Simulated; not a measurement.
Reaction (substitution at a C–C bond): `CCN[SiH2]Cl` + `[CH3][Mg][OH]` → `C[O][Mg][CH3]` + `CN[SiH2]Cl`

Isolated molecules relaxed with PBE0-D4/def2-TZVP; ΔE leaves out vibrations. CCSD(T)/CBS is the MP2 limit (def2-TZVPP, def2-QZVPP) plus CCSD(T) − MP2 in def2-TZVPP, frozen cores. Functionals use def2-TZVPP. For Mg outer-core shells are correlated without core-valence functions, which leaves a few kJ/mol of doubt a bond. One conformer a species, not always the lowest.

```tsv
level	ΔE (eV)
PBE-D4	0.64
ωB97X-V	0.65
ωB97M-V	0.68
PBE-QIDH	0.69
CAM-B3LYP	0.60
HF/def2-SVP	0.43
CCSD/def2-SVP	0.56
HF/def2-TZVPP	0.54
```

(1) What does CCSD(T)/CBS give? (Best estimate.)

Largest T1 diagnostic among the species: 0.010.

Results:

(1) Computed: +0.70 eV. The listed levels differ from it by -0.06, -0.05, -0.02, -0.01, -0.10, -0.27, -0.14, -0.16 eV.

In def2-TZVPP, CCSD(T) changes the Hartree–Fock value by +0.15 eV (the triples alone add +0.01 eV) and MP2 changes it by +0.21 eV. At CCSD(T), def2-SVP lies −0.14 eV from the extrapolated value and def2-TZVPP −0.02 eV. The D4 term adds +0.06 eV with B3LYP and +0.03 eV with PBE0; it sums over pairs of atoms, weighted by their polarisabilities, and B3LYP, whose exchange is more repulsive, gets the larger term.

B3LYP here is the variant with VWN-RPA as its local correlation; programs differ in this.

CCSD(T)/CBS has its own doubt, a few kJ/mol and more with outer-core shells, so smaller differences from it don't rank the levels.

Wall times of runs on species here (7 to 13 atoms): PBE-D4/def2-TZVPP single point (4 runs), 0.65 to 3 s each; wB97X-V/def2-TZVPP single point (4 runs), 2.2 to 9.5 s each; MP2/def2-QZVPP single point (4 runs), 3.4 to 30 s each; PBE0-D4/def2-TZVP vibrational analysis (4 runs), 21 s to 3 min each. They ran on 2 to 4 threads of Arm Neoverse V2 or Intel Xeon at 2.8 GHz (where recorded). Some hosts were shared with other jobs. The program was a development build.
